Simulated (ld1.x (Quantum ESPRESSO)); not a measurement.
# iron PAW: all-electron and pseudo phase curves

ld1.x (Quantum ESPRESSO) 7.5 input, shortened:

```
&input
   title='Fe', zed=26., rel=0, dft='PBE', iswitch=3,
   config='[Ar] 3d6 4s1.75 4p0.25 4f-2'
 /
 &inputp
   pseudotype=3, lpaw=.true., tm=.true., lloc=-1, rcloc=2.80,
   nlcc=.true., new_core_ps=.true., rcore=0.75,
   which_augfun='PSQ', rmatch_augfun_nc=.true.
 /
8
4S  1  0   1.75   0.00  1.90  2.15  0.0
4S  1  0   0.00   1.70  1.90  2.15  0.0
4P  2  1   0.25   0.00  2.20  2.80  0.0
4P  2  1   0.00   2.60  2.20  2.80  0.0
3D  3  2   6.00   0.00  1.20  1.30  0.0
3D  3  2   0.00   0.05  1.20  1.30  0.0
4F  4  3  -2.00   0.30  2.50  2.90  0.0
4F  4  3  -2.00   1.55  2.50  2.90  0.0
 &test
   configts(1)='3d6 4s1.75 4p0.25'
 /
```

The phase is arctan(r·u′/u) with u = r·R(r), unwrapped; energies in Ry, scanned from -3 to 5 Ry. A pole is an energy at which the radial function vanishes at the test radius. The pseudo phase is shifted by a multiple of π to meet the all-electron one at the reference energy, and phase errors are pseudo minus all-electron; the curves can meet again beyond the range given. Levels narrower than the energy grid can be missing from the lists of poles.

| channel | radius (bohr) | reference energy (Ry) | poles, all-electron | poles, pseudo | unbroken range about the reference energy with phases within 0.05 rad | phase error 1 Ry above the reference energy (rad) |
| --- | --- | --- | --- | --- | --- | --- |
| s | 3.15 | -0.40 | 0.47 | 0.47, 4.67 | below 4.5 | -0.000 |
| p | 3.15 | -0.12 | 1.22 | 1.22 | the whole range | -0.001 |
| d | 3.15 | -0.60 | -0.56, 2.61 | -0.56, 2.64 | below 4.1 | +0.000 |
| f | 3.15 | 0.30 | 3.32 | 3.33 | below 4.8 | +0.000 |

Phases in the d channel:

```json
{"E (Ry)": "-3.00", "all-electron": "1.391", "pseudo": "1.391"}
{"E (Ry)": "-2.76", "all-electron": "1.383", "pseudo": "1.383"}
{"E (Ry)": "-2.52", "all-electron": "1.375", "pseudo": "1.375"}
{"E (Ry)": "-2.28", "all-electron": "1.365", "pseudo": "1.365"}
{"E (Ry)": "-2.04", "all-electron": "1.353", "pseudo": "1.353"}
{"E (Ry)": "-1.80", "all-electron": "1.339", "pseudo": "1.339"}
{"E (Ry)": "-1.56", "all-electron": "1.321", "pseudo": "1.321"}
{"E (Ry)": "-1.32", "all-electron": "1.298", "pseudo": "1.298"}
{"E (Ry)": "-1.08", "all-electron": "1.261", "pseudo": "1.261"}
{"E (Ry)": "-0.84", "all-electron": "1.176", "pseudo": "1.177"}
{"E (Ry)": "-0.60", "all-electron": "-1.252", "pseudo": "-1.252"}
{"E (Ry)": "-0.36", "all-electron": "-1.824", "pseudo": "-1.824"}
{"E (Ry)": "-0.12", "all-electron": "-1.917", "pseudo": "-1.917"}
{"E (Ry)": "0.12", "all-electron": "-2.010", "pseudo": "-2.010"}
{"E (Ry)": "0.36", "all-electron": "-2.149", "pseudo": "-2.149"}
{"E (Ry)": "0.60", "all-electron": "-2.405", "pseudo": "-2.405"}
{"E (Ry)": "0.84", "all-electron": "-2.946", "pseudo": "-2.944"}
{"E (Ry)": "1.08", "all-electron": "-3.715", "pseudo": "-3.711"}
{"E (Ry)": "1.32", "all-electron": "-4.182", "pseudo": "-4.178"}
{"E (Ry)": "1.56", "all-electron": "-4.404", "pseudo": "-4.400"}
{"E (Ry)": "1.80", "all-electron": "-4.524", "pseudo": "-4.521"}
{"E (Ry)": "2.04", "all-electron": "-4.601", "pseudo": "-4.598"}
{"E (Ry)": "2.28", "all-electron": "-4.656", "pseudo": "-4.652"}
{"E (Ry)": "2.52", "all-electron": "-4.699", "pseudo": "-4.694"}
{"E (Ry)": "2.76", "all-electron": "-4.735", "pseudo": "-4.730"}
{"E (Ry)": "3.00", "all-electron": "-4.769", "pseudo": "-4.762"}
{"E (Ry)": "3.24", "all-electron": "-4.803", "pseudo": "-4.793"}
{"E (Ry)": "3.48", "all-electron": "-4.841", "pseudo": "-4.827"}
{"E (Ry)": "3.72", "all-electron": "-4.885", "pseudo": "-4.864"}
{"E (Ry)": "3.96", "all-electron": "-4.944", "pseudo": "-4.910"}
{"E (Ry)": "4.20", "all-electron": "-5.032", "pseudo": "-4.973"}
{"E (Ry)": "4.44", "all-electron": "-5.190", "pseudo": "-5.069"}
{"E (Ry)": "4.68", "all-electron": "-5.544", "pseudo": "-5.238"}
{"E (Ry)": "4.92", "all-electron": "-6.382", "pseudo": "-5.604"}
```

Run time: the run behind this took 2.6 s (wall time) on one thread (processor not recorded).
